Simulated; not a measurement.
Input (RI-MP2/def2-QZVPPD):
A basis named .json is the Basis Set Exchange file of that set.

Input:
```yaml
crystal:
  periodic: [false, false, false]
  atoms:
    - {symbol: Y, position_ang: [0.13609656, -0.11790235, 0.26725341]}
    - {symbol: O, position_ang: [1.26596856, -0.15246216, -1.16535862]}
    - {symbol: F, position_ang: [-1.71505712, 0.64643208, -0.12222377]}
basis:
  gaussian:
    orbitals: def2-QZVPPD.json
    fitting: {mean_field: def2-universal-jkfit, correlation: def2-QZVPPD-RIFIT.json}
magnetization: {spin_polarized: true, initial_magnetization: 2}
correlation: {method: mp2, electrons: outside_noble_gas}
```

Output:

```
Functional definition: HF
integrals: 0.19 GiB planned
409 factors; integrals over basis functions are off by at most 1.4e0 eV
566 factors; integrals over basis functions are off by at most 2.6e0 eV
mean field: 0.56 GiB planned
mean field evaluation 1: about -5773.1697 eV, gradient 3.2e1 eV
mean field evaluation 2: about -5775.6647 eV, gradient 2.5e1 eV
mean field evaluation 4: about -5777.6350 eV, gradient 1.3e0 eV
mean field evaluation 8: about -5777.6725 eV, gradient 3.9e-1 eV
mean field evaluation 16: about -5777.4275 eV, gradient 1.6e-4 eV
mean field evaluation 32: about -5769.7149 eV, gradient 2.1e1 eV
mean field evaluation 64: about -5776.1470 eV, gradient 9.6e-1 eV
mean field evaluation 96: about -5777.5730 eV, gradient 3.5e-1 eV
mean field evaluation 128: about -5776.0061 eV, gradient 2.5e-1 eV
mean field -5777.67305498 eV, -212.3255685229 hartree, gradient 9.8e-7 eV, S^2 2.009428; 18 other end points of the search recorded, 0 dependent functions left out
6 core orbitals not correlated, not the lowest: weight in the atoms' cores, before any rotation towards them, 0.414 or more for the frozen orbitals, at most 0.379 for the correlated occupied ones
reference -5777.67305498 eV, -212.3255685229 hartree; 9, 7 occupied and 198, 200 virtual orbitals, 566 factors
second order -14.68704961 eV of doubles, -0.00000000 eV of singles
Total energy: -5792.36010458 eV, -212.8653076408 hartree
```

This state (charge 0, triplet) is run at the relaxed geometry of the species with charge 0 and multiplicity 1, and is a spin state other than that species' own.
